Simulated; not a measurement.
Ac, configuration [Rn] 6d1 7s2.

All-electron calculation, scalar-relativistic Kohn-Sham, LDA (Slater exchange, Perdew-Wang correlation), spin-polarised, spherical densities, finite nucleus; open shells are filled with parallel spins first (spin-orbit coupling, left out, can overturn this in heavy ions); Fermi nuclear charge, rms radius 5.6697 fm. Program: a radial shooting solver on a logarithmic mesh with Libxc functionals.

Energy parts (Ry):
| part | energy |
|---|---|
| total | -51356.9254 |
| kinetic | 59532.8226 |
| electron-nucleus | -129295.0015 |
| Hartree | 19268.6795 |
| exchange-correlation | -863.4260 |

Orbitals (lengths in bohr, moments of r in powers of bohr; r(max) is where P^2 peaks; r(90%) holds 90 % of the orbital's charge):
orbital  occ.  eigenvalue (Ry)    r(max)  r(90%)
1s down     1        -7857.696  0.008625  0.0265
1s up       1        -7857.696  0.008625  0.0265
2s up       1        -1450.883   0.05084  0.0940
2s down     1        -1450.882   0.05084  0.0940
2p up       3        -1219.694   0.04304  0.0910
2p down     3        -1219.694   0.04304  0.0910
3s up       1        -361.8007    0.1436   0.228
3s down     1        -361.8003    0.1436   0.228
3p up       3        -297.0232    0.1455   0.238
3p down     3        -297.0229    0.1455   0.238
3d up       5        -237.6438    0.1187   0.223
3d down     5        -237.6433    0.1187   0.223
4s up       1        -89.82484    0.3205   0.484
4s down     1        -89.82418    0.3205   0.484
4p up       3        -68.62079    0.3410   0.524
4p down     3        -68.62012    0.3410   0.524
4d up       5        -46.23287    0.3447   0.559
4d down     5        -46.23210    0.3447   0.559
4f up       7        -22.12900    0.3016   0.590
4f down     7        -22.12818    0.3016   0.590
5s up       1        -19.29585    0.6736    1.01
5s down     1        -19.29370    0.6736    1.01
5p up       3        -12.87108    0.7482    1.15
5p down     3        -12.86896    0.7482    1.15
5d up       5         -5.89388    0.8573    1.41
5d down     5         -5.89151    0.8573    1.40
6s up       1         -3.00010     1.460    2.27
6s down     1         -2.98927     1.459    2.27
6p up       3         -1.49666     1.749    2.86
6p down     3         -1.47746     1.745    2.85
7s up       1         -0.31023     3.707    6.22
7s down     1         -0.28673     3.740    6.36
6d up       1         -0.18637     2.667    5.50
6d down     0         -0.15967     2.661    5.68

The highest occupied level is 6d up at -2.536 eV. The density falls to 0.001 e/bohr^3 at r = 5.52 bohr. The spin density at the nucleus is 0.101 e/bohr^3 (1s -0.005, 2s -0.141, 3s -0.015, 4s 0.071, 5s -0.082, 6s -5.143, 7s 5.415). Summed over all electrons, <r^2> = 110.3 bohr^2, which gives a Langevin (diamagnetic) susceptibility term of -87.4 x 10^-6 cm^3/mol. The electron density at the nucleus is 5.286e+06 e/bohr^3 (large components only).

The calculation behind this needed 0.38 s of wall time on one thread (processor not recorded).
